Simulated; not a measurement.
`OB(O)[Te]C(F)(F)F` + `O=C/C=C\O` → `O[B-]1(O)OC=CC=[O+]1` + `FC(F)(F)[TeH]`  (ligand exchange at a B–Te bond)

Gas-phase electronic energies from the program, PBE0-D4/def2-TZVP geometries. CBS: MP2 limit from def2 TZ/QZ plus the TZ coupled-cluster correction, frozen cores. DFT in def2-TZVPP. B3LYP here is the variant with VWN-RPA as its local correlation; programs differ in this. Elements past krypton have def2 core potentials. For Te outer-core shells are correlated without core-valence functions, which leaves a few kJ/mol of doubt a bond. One conformer a species, not always the lowest.

`OB(O)[Te]C(F)(F)F`:

Cartesian coordinates in Å:
```
O -0.497 -1.562 -0.256
B 0.652 -1.166 0.333
O 1.605 -2.060 0.682
Te 1.171 0.905 0.846
C -0.491 1.780 -0.243
F -0.699 3.030 0.162
F -0.290 1.810 -1.562
F -1.646 1.102 -0.053
H -1.151 -0.872 -0.399
H 1.346 -2.968 0.491
```

`O=C/C=C\O`:

Z-matrix (Å, degrees):
```
C
C 1 1.428
O 1 1.235 2 123.3
H 1 1.103 2 117.8 3 -180.0
C 2 1.361 1 118.6 3 0.0
H 2 1.080 1 120.8 3 -180.0
O 5 1.306 2 123.5 1 -0.0
H 5 1.088 2 122.4 1 180.0
H 7 1.010 5 105.2 2 -0.0
```

`O[B-]1(O)OC=CC=[O+]1`:

Cartesian coordinates in Å:
```
O -0.503 -1.779 0.827
B 0.171 -0.545 0.927
O 0.907 -0.230 2.080
O 1.183 -0.403 -0.231
C 0.898 0.186 -1.315
C -0.263 0.910 -1.524
C -1.113 1.062 -0.443
O -0.937 0.507 0.682
H 0.022 -2.493 1.190
H 0.419 -0.446 2.875
H 1.656 0.112 -2.097
H -0.454 1.406 -2.463
H -1.986 1.714 -0.508
```

`FC(F)(F)[TeH]`:

Z-matrix (Å, degrees):
```
C
F 1 1.332
F 1 1.336 2 108.0
F 1 1.332 2 107.3 3 -116.1
Te 1 2.174 2 112.6 3 119.5
H 5 1.656 1 90.4 2 60.6
```

```csv
level,ΔE (eV)
B3LYP-D4,-0.37
HF/def2-TZVPP,-0.61
MP2/CBS(def2),-0.29
CCSD/CBS(def2),-0.41
```

**Question.** What does CCSD(T)/CBS give? (Estimate.)

**Answer.** Computed: -0.37 eV. The listed levels differ from it by 0.00, -0.24, 0.08, -0.04 eV.

Largest T1 diagnostic among the species: 0.018.

From PBE to PBE0 (25 % exact exchange), in def2-TZVPP and without D4, ΔE moves by −0.12 eV. In def2-TZVPP, CCSD(T) changes the Hartree–Fock value by +0.17 eV (the triples alone add +0.04 eV) and MP2 changes it by +0.25 eV.

CCSD(T)/CBS has its own doubt, a few kJ/mol and more with outer-core shells, so smaller differences from it don't rank the levels.

Wall times of runs on species here (6 to 13 atoms): PBE0-D4/def2-TZVPP single point (4 runs), 0.9 to 6.5 s each on 2 to 4 threads, plus one NVIDIA H100 GPU for 2 of the runs; B3LYP-D4/def2-TZVPP single point (4 runs), 2.4 to 10 s each on 2 to 4 threads, plus one NVIDIA H100 GPU for 2 of the runs; CCSD(T)/def2-TZVPP single point (4 runs), 8 to 42 s each on 2 to 4 threads, plus one NVIDIA H100 GPU for 2 of the runs; PBE0-D4/def2-TZVP vibrational analysis (2 runs), 35 to 84 s each on 2 to 4 threads. The processor was AMD EPYC 7R13 (where recorded). Some hosts and some GPUs were shared, so the times are rough. The program was a development build.
